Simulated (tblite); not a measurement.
H9Si4, charge +1, singlet, at a GFN2-xTB geometry (a state made from the parent by changing its charge); GFN1-xTB in tblite.

tblite was given this input:
```
$ tblite run mol.xyz --method gfn1 --charge 1 --spin 0 --guess eeq --json tblite.json --no-restart

# file mol.xyz
13

Si     3.03702902     1.31239120    -0.19925029
Si     0.84509366     0.39877702    -0.35013672
Si    -0.93482766    -0.58266511     0.87048145
Si    -2.92199463    -1.12710971    -0.29503311
H      3.67388131     1.35043424    -1.52102449
H      3.78758058     0.44738531     0.71649566
H      2.87759956     2.66315328     0.34979423
H      0.45498205     0.49349356    -1.76963869
H     -0.21494122    -1.71375730     1.48899980
H     -1.06921488     0.40776614     1.95713409
H     -3.85488053    -1.75467182     0.63511184
H     -3.45839870     0.12027811    -0.83976795
H     -2.55081353    -2.03358904    -1.38196322
```

Output, abridged:

```
xTB calculator
 | screened Coulomb repulsion
 | Coulomb electrostatics
 |  * isotropic Klopman-Ohno-Mataga-Nishimoto electrostatics
 |  * onsite third-order electrostatics
 | DFT-D3(BJ) dispersion correction

halogen bonding energy    0.0000000000000E+00 Eh
repulsion energy          9.9722905066351E-02 Eh
dispersion energy        -5.2868398004126E-03 Eh
number of electrons       2.4000000000000E+01 e
integral cutoff           2.8146159136829E+01 bohr

------------------------------------------------------------
  cycle        total energy    energy error   density error
------------------------------------------------------------
      1     -11.69068921750  -1.1785125E+01   3.2148165E-01
      2     -11.74450780542  -5.3818588E-02   1.7000322E-01
      3     -11.74682153265  -2.3137272E-03   4.6042414E-02
      4     -11.74877711446  -1.9555818E-03   1.6843733E-02
      5     -11.74934803450  -5.7092004E-04   3.0076341E-03
      6     -11.74937153189  -2.3497386E-05   1.6786693E-03
      7     -11.74937954152  -8.0096343E-06   5.3194094E-04
      8     -11.74938011630  -5.7478497E-07   4.5371090E-05
      9     -11.74938011982  -3.5162646E-09   1.2256051E-05
------------------------------------------------------------

electronic energy        -1.1843816185087E+01 Eh
total energy             -1.1749380119821E+01 Eh

Post processing:
 | Mayer-Wiberg bond orders

[Info] JSON dump of results written to 'tblite.json'
```
